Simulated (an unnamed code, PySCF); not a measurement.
Dimer: H2O (SMILES O) (first 3 atoms) with C3H6O (SMILES CC(C)=O); geometry from B3LYP-D3(BJ)/def2-TZVP, rigid monomers moved along the line of their centres of mass till H2···O7 is 1.72 Å.
(charge 0, multiplicity 1):
```csv
atom,x (Å),y (Å),z (Å)
O,-0.7171,0.5854,0.4508
H,-0.6253,-0.0665,1.1680
H,-0.5881,0.0952,-0.3662
C,0.2708,1.3076,3.3623
C,0.1100,-0.1817,3.5306
C,0.4675,-0.7587,4.8774
O,-0.2938,-0.8948,2.6334
H,1.2158,1.6446,3.7929
H,0.2032,1.5909,2.3144
H,-0.5272,1.8084,3.9188
H,0.1638,-1.8011,4.9356
H,1.5490,-0.6871,5.0231
H,0.0015,-0.1824,5.6796
```

Monomers are frozen at their geometry in the pair; levels with a basis set take the counterpoise correction.

Frozen-core correlation.

Programs: unnamed code (Gaussian basis) for Hartree–Fock, density functionals and correlated methods; PySCF for the dispersion terms.

PBE/def2-TZVPPD gives -5.54 kcal/mol for the interaction energy.

Q: How do the other levels lie against it? Give each less PBE: PBE-D3(BJ)/def2-TZVPPD, r2SCAN/def2-TZVPPD, PBE0/def2-TZVPPD, wB97M-V/def2-TZVPPD, MP2/aug-cc-pVDZ, CCSD(T)/aug-cc-pVDZ.

A: PBE-D3(BJ)/def2-TZVPPD -1.04; r2SCAN/def2-TZVPPD -0.83; PBE0/def2-TZVPPD -0.19; wB97M-V/def2-TZVPPD -0.56; MP2/aug-cc-pVDZ 0.95; CCSD(T)/aug-cc-pVDZ 1.05 kcal/mol. 2 of 6 lie above PBE; the widest gap is to CCSD(T)/aug-cc-pVDZ.

The unnamed code is a program for electronic structure.
